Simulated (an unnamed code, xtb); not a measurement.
**Isomers of C3H9ClOSi in order of energy**

4 gas-phase structures of C3H9ClOSi, from a drawn sample of its isomers (lower ones may exist). Each was relaxed with GFN2-xTB; where two conformers were screened, the lower at r2SCAN-D4/def2-SVP is listed:

A. `CCCO[SiH2]Cl`, a singlet
B. `CO[Si](C)(C)Cl`, a singlet
C. `CC(C)O[SiH2]Cl`, a singlet
D. `CC[Si@H](Cl)OC`, a singlet

Task: Make a reasoned guess at their ranking by r2SCAN-D4/def2-SVP single-point energy.

Result: Calculated order at r2SCAN-D4/def2-SVP: B (0.0), D (60.2), C (75.8), A (90.1) kJ/mol.

Energies above the lowest of each column, in kJ/mol; the last columns are at PBE-D3(BJ)/def2-SVP geometries and were run for some of them only (a dash: not run or not comparable):

```
structure  GFN2-xTB  HF/STO-3G  r2SCAN-D4/def2-SVP  PBE-D3(BJ)/def2-SVP  CCSD(T)/def2-SVP + ΔMP2/def2-TZVPP
        B      88.4        0.0                 0.0                  0.0                                 0.0
        D      61.0       61.9                60.2                 55.5                                60.2
        C       0.0       97.0                75.8                 67.8                                72.6
        A      13.4      103.6                90.1                    –                                   –
```

CCSD(T)/def2-SVP + ΔMP2/def2-TZVPP puts B lowest of those it was run on; GFN2-xTB picks C. Flexible structures stand in one conformer each, not always the lowest. Frequencies (GFN2-xTB) were run for B, C, D alone. The ΔMP2 step shifts differences by up to 20.6 kJ/mol, which makes them less sure. ΔMP2 is the change of the MP2 energy from the smaller to the larger basis.

Over these structures GFN2-xTB departs from r2SCAN-D4/def2-SVP by 60.4 kJ/mol on average once a common shift is removed. The r2SCAN-D4/def2-SVP energy: about 2 s on a shared host (unnamed code).

Hardware for the timed runs behind this: 4 threads of Arm Neoverse V1. The machines were shared with other jobs. The unnamed code was a development build.
